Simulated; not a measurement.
Results of a calculation; reference values are marked as such.
Question: These are the eigenvalues of the occupied orbitals of an atom or ion with whole-number occupations (eV). Code: a radial shooting solver on a logarithmic mesh with Libxc functionals. Model: scalar-relativistic Kohn-Sham, LDA (Slater exchange, Perdew-Wang correlation), spin-unpolarised, spherical densities, finite nucleus; Fermi nuclear charge, rms radius of each element as measured or else 0.836 A^(1/3) + 0.57 fm.

1s: -101334.8
2s: -18624.68
2p: -15774.21
3s: -4670.261
3p: -3866.502
3d: -3105.389
4s: -1205.317
4p: -941.9754
4d: -655.9281
4f: -345.2053
5s: -320.9590
5p: -242.3262
5d: -155.0146
6s: -117.0952

Which element is it, and in what charge state? The configuration may be excited.

Answer: Z = 87, francium, charge +8: Fr8+ in [Xe] 4f14 5d10 6s1. The list shows which subshells hold electrons but not how many an open one holds; the 1s level, -3724 hartree, gives Z - s = 86.3 by -(Z - s)^2/2, which with screening and relativity narrows Z to a few neighbours, and the depths of the outer levels then fix element, charge and occupations together.

Run time: the calculation behind this took 0.14 s on one thread (processor not recorded).
